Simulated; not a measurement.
Starting geometry of a relaxation: CH6F2Si2 (intended: SMILES FC[SiH2][SiH2]F), flat 2D drawing with 0.05 A of noise.

```xyz
11

F      3.6008    -0.0268    -0.0070
C      1.7859    -0.0118    -0.0158
Si     0.1080    -0.0106    -0.0366
Si    -1.8571    -0.0040     0.0686
F     -3.6419     0.0443    -0.0090
H      1.7831    -1.0937     0.0288
H      1.8060     1.0948     0.1141
H      0.0517    -1.4752    -0.0775
H      0.0255     1.4420    -0.0046
H     -1.8262    -1.4642    -0.0190
H     -1.8357     1.5052    -0.0422
```
Charge 0, spin multiplicity 1.

Level of theory: B3LYP (VWN5)/def2-TZVP, restricted as run.

After 30 energy evaluations the energy has fallen by 13.63 eV and the intended bonds are there. The end point (C1): minimum.

Final geometry:
```xyz
11

F      2.9116     0.0690     0.0634
C      1.6195    -0.1878     0.5532
Si     0.3197     0.3294    -0.7408
Si    -1.8589    -0.1131     0.0463
F     -2.1029     0.6866     1.4288
H      1.5579    -1.2551     0.7840
H      1.5006     0.3681     1.4873
H      0.5283    -0.4495    -1.9873
H      0.4722     1.7735    -1.0406
H     -2.0614    -1.5550     0.3290
H     -2.8865     0.3341    -0.9235
```

Another start of this set ends 0.011 eV lower at this level (same bonds; that end against this one: another conformation, F–C–Si–Si torsions 56° against 179°; C1). Bonds are judged by distance (1.2 times the sum of covalent radii, 1.32 for bridging hydrogen, 1.5 where pieces are held stiffly; atoms across a flat four-ring of two O, N, S or halogen bridges, and doubly bridged s-block atoms, are not joined).
